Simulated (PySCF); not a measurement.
The PySCF input:
```python
from pyscf import gto, scf, dft, solvent

mol = gto.M(
    atom='''
B     0.06687210    0.15188607    0.15350041
C    -0.57606832   -0.43005936    1.40882328
C    -1.07273634   -0.86570831    2.41285195
H    -1.51276576   -1.25113950    3.28676705
F     0.77861086    1.28998219    0.24951455
O    -0.07505037   -0.45504460   -1.01816022
C     0.47343053   -0.00152702   -2.23565573
H     1.13986693   -0.77617567   -2.62041814
H    -0.34472123    0.15220074   -2.94208873
H     1.02840939    0.92996930   -2.10822852
''',
    basis='6-31g',
    verbose=3,
)

mf = dft.RKS(mol)
mf.xc = 'pbe'
mf = mf.PCM()
mf.with_solvent.method = 'IEF-PCM'
mf.with_solvent.eps = 35.688
mf.kernel()
```

Q: Predict the HOMO-LUMO gap from PBE/6-31G, IEF-PCM(acetonitrile) run with PySCF.

A: 5.54 eV

Q: Predict the HOMO energy from PBE/6-31G, IEF-PCM(acetonitrile).

A: -7.01 eV

Q: What number of basis functions does PBE/6-31G, IEF-PCM(acetonitrile) give?

A: 62
